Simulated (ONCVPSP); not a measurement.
Which change was made? (Sn, ONCV)

```
Element                 : tin
Generator               : ONCVPSP 4.0.1
Type                    : optimised norm-conserving Vanderbilt (ONCV)
Functional              : PW91
Relativity              : scalar-relativistic
Frozen core             : [Kr] 4d10
Valence charge          : 4
Reference configuration : 5s2 5p2
Partial waves           : 5s: rc 1.65 bohr, ncon 4, nbas 8, qcut 4.2 1/bohr, 1 projector; 5p: rc 2.70 bohr, ncon 4, nbas 7, qcut 3.2 1/bohr, 2 projectors, debl 0.5 Ha; d scattering state at 0.33 Ha: rc 2.60 bohr, ncon 4, nbas 8, qcut 3.3 1/bohr, 3 projectors, debl 2 Ha
Local potential         : polynomial inside 1.55 bohr (lpopt 5, dvloc0 -1 Ha)
Core correction         : none
```

Cutoffs, loose and tight: the cutoffs (Ha) at which the residual kinetic energy of the hardest occupied pseudo-wave falls to 1 and 0.1 mHa per electron. They do not see the model core or the augmentation charge, which bear on the density cutoff. Test errors are all-electron minus pseudo excitation energies from the reference, over the configurations 5s2 5p1; 5s2 5p0; 5s1 5p0; 5s1 5p2; variants that change the core or the reference have their own tests. The largest error is taken over the tests solved by every variant that gives reliable tests at all, those not shown here included: 5s1 5p2; 5s2 5p0; 5s2 5p1.

The base gives: outcome: generated; cutoff, loose: 33 Ha; cutoff, tight: 63 Ha; bound ghosts: s, d; GHOST(+) flags above zero: p, d; largest test error (meV): +8.5.

Task: After one change the result is: outcome: generated; cutoff, loose: 43 Ha; cutoff, tight: 50 Ha; bound ghosts: none; GHOST(+) flags above zero: s; largest test error (meV): -36. Which change was it?
A. core [Ar] 3d10 4s2, valence charge 20; reference 4p6 4d10 5s1.75 5p2.25; waves now 5s: rc 1.95 bohr, ncon 4, nbas 7, qcut 3.2 1/bohr, 3 projectors, debl 2.9 Ha; 4p+5p: rc 1.65 bohr, ncon 4, nbas 8, qcut 10.4 1/bohr, 2 projectors; 4d: rc 1.45 bohr, ncon 4, nbas 9, qcut 11.6 1/bohr, 2 projectors, debl 3.9 Ha; f scattering state at 0.1 Ha: rc 2.05 bohr, ncon 5, nbas 8, qcut 5.3 1/bohr, 2 projectors, debl 2.8 Ha; local potential polynomial inside 0.95 bohr (lpopt 5, dvloc0 6 Ha)
B. d: qcut 1.9
C. d: rc 2.32
D. all radii scaled by about 0.91 (s 1.50, p 2.44, d 2.36 bohr); local potential polynomial inside 1.40 bohr (lpopt 5, dvloc0 -1 Ha)

Result: A. The others give: all radii scaled by about 0.91 (s 1.50, p 2.44, d 2.36 bohr); local potential polynomial inside 1.40 bohr (lpopt 5, dvloc0 -1 Ha) → outcome: failed: optimize: ERROR ps0norm > uunorm, code will stop | d: rc 2.32 → outcome: failed: ERROR pspot: first pseudo wave function has node, program will stop | d: qcut 1.9 → outcome: generated; cutoff, loose: 33 Ha; cutoff, tight: 63 Ha; bound ghosts: s; GHOST(+) flags above zero: p, d; largest test error (meV): +8.5.

Time and hardware: 5 timed runs behind this (2 unconverged or failed) lasted 0.24 to 4.2 s of wall time each (median 3.1 s), on one thread (processor not recorded).
